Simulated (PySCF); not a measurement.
[Pr(ox)]+ at several levels of theory

Computed with PySCF 2.14.0 (density fitting, no spin-orbit coupling) at the geometry relaxed with PBE0:

```xyz
7
[Pr(ox)]+ (singlet in the valence; each metal's 4f electrons, 2 of them, lie in its core potential, out of spins and levels)
Pr    0.0000    0.0000   -0.8738
O     1.2578    0.0000    0.7794
O    -1.2578    0.0000    0.7794
C     0.7849    0.0000    2.0647
C    -0.7849    0.0000    2.0647
O     1.4436    0.0000    3.0410
O    -1.4436    0.0000    3.0410
```

```json
{"level": "PBE0", "basis": "Pr lcecp-1-SVP with ECP48, O def2-SVP, C def2-SVP", "state": "singlet", "HOMO (eV)": "-11.91", "gap (eV)": "4.25", "charge on Pr1 (e)": "1.57", "population of f-type functions on Pr1 (polarisation alone where 4f lies in the core)": "0.09", "dipole about the centre of mass (D)": "12.25", "largest force component (eV/Å)": "0.00"}
{"level": "TPSS", "basis": "the same", "state": "singlet", "HOMO (eV)": "-10.48", "gap (eV)": "2.39", "charge on Pr1 (e)": "1.48", "population of f-type functions on Pr1 (polarisation alone where 4f lies in the core)": "0.08", "dipole about the centre of mass (D)": "11.38", "largest force component (eV/Å)": "1.07"}
{"level": "PBE0", "basis": "Pr lcecp-1-TZVP with ECP48, O def2-TZVP, C def2-TZVP", "state": "singlet", "HOMO (eV)": "-11.88", "gap (eV)": "4.28", "charge on Pr1 (e)": "1.73", "population of f-type functions on Pr1 (polarisation alone where 4f lies in the core)": "0.10", "dipole about the centre of mass (D)": "12.63", "largest force component (eV/Å)": "0.49"}
```

In the lcecp rows the 4f levels are missing from HOMO and gap, and the state counts the valence alone.

Charges are Mulliken's, which hang on the basis. The relaxation used the grid (50, 194), these runs (75, 302) or, all-electron (x2c bases, spin-free X2C Hamiltonian), (99, 590).

**Question.** What does PBE with Pr lcecp-1-SVP with ECP48, O def2-SVP, C def2-SVP give here?

**Answer.** state singlet, HOMO (eV) -10.46, gap (eV) 2.15, charge on Pr1 (e) 1.42, population of f-type functions on Pr1 (polarisation alone where 4f lies in the core) 0.08, dipole about the centre of mass (D) 10.99, largest force component (eV/Å) 1.17. Time: 7.6 s on 2 threads of Arm Neoverse V2 (shared host), from an already converged density.

In the first row's basis the gap widens with exact exchange: 2.2 to 2.4 eV for PBE, TPSS (none); 4.3 eV for PBE0 (a fixed share).

An lcecp potential fixes the number of 4f electrons, so in runs with it no electron can move into or out of that shell.
